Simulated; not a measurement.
`NC[SiH](Cl)I` and `C[SiH](Cl)CN` differ in one atom or group.

PBE0-D4/def2-TZVP geometries, multiplicity 1. Each molecule was computed in one conformer, which needn't be the lowest.

Elements past krypton have def2 core potentials.

```json
{"property": "size of the dipole moment (PBE/def2-TZVPP) / D", "`NC[SiH](Cl)I`": "2.88"}
{"property": "HOMO energy (B3LYP/def2-TZVPP) / eV", "`NC[SiH](Cl)I`": "-6.99"}
{"property": "HOMO–LUMO gap (PBE0/def2-TZVPP) / eV", "`NC[SiH](Cl)I`": "6.72"}
{"property": "HOMO–LUMO gap (PBE/def2-TZVPP) / eV", "`NC[SiH](Cl)I`": "4.45"}
{"property": "HOMO energy (ωB97M-V/def2-TZVPP) / eV", "`NC[SiH](Cl)I`": "-9.51"}
{"property": "HOMO energy (PBE/def2-TZVPP) / eV", "`NC[SiH](Cl)I`": "-5.79"}
```

Question: Give the same properties after the change, and the shifts. (Estimate.)

Answer: The calculation gave: 
| property | `C[SiH](Cl)CN` | shift |
| --- | --- | --- |
| size of the dipole moment (PBE/def2-TZVPP) / D | 2.23 | -0.65 |
| HOMO energy (B3LYP/def2-TZVPP) / eV | -6.74 | 0.25 |
| HOMO–LUMO gap (PBE0/def2-TZVPP) / eV | 7.71 | 0.99 |
| HOMO–LUMO gap (PBE/def2-TZVPP) / eV | 5.32 | 0.87 |
| HOMO energy (ωB97M-V/def2-TZVPP) / eV | -9.38 | 0.13 |
| HOMO energy (PBE/def2-TZVPP) / eV | -5.48 | 0.31 |

With PBE0 the HOMO rises by 0.25 eV and the LUMO rises by 1.24 eV, so the gap widens by about 0.99 eV. PBE moves the HOMO by 0.31 eV and ωB97M-V by 0.13 eV. Dipoles are sizes alone; their direction can turn.

B3LYP here is the variant with VWN-RPA as its local correlation; programs differ in this.

Spin–orbit coupling is left out; it splits and shifts lone-pair levels of the heavy atoms by tenths of an eV.

Positive LUMOs are unbound, so they and the gaps depend on the basis.

Wall times of runs on species here (10 to 13 atoms): PBE0-D4/def2-TZVPP single point (2 runs), 3.3 to 3.8 s each; B97M-V/def2-TZVPP single point, 10 s; wB97M-V/def2-TZVPP single point (2 runs), 12 to 13 s each; PBE0-D4/def2-TZVP relaxation (2 runs), 26 to 35 s each; PBE0-D4/def2-TZVP vibrational analysis, 2.8 min. They ran on 4 threads of Arm Neoverse V2. The hosts were shared, and the program was a development build.
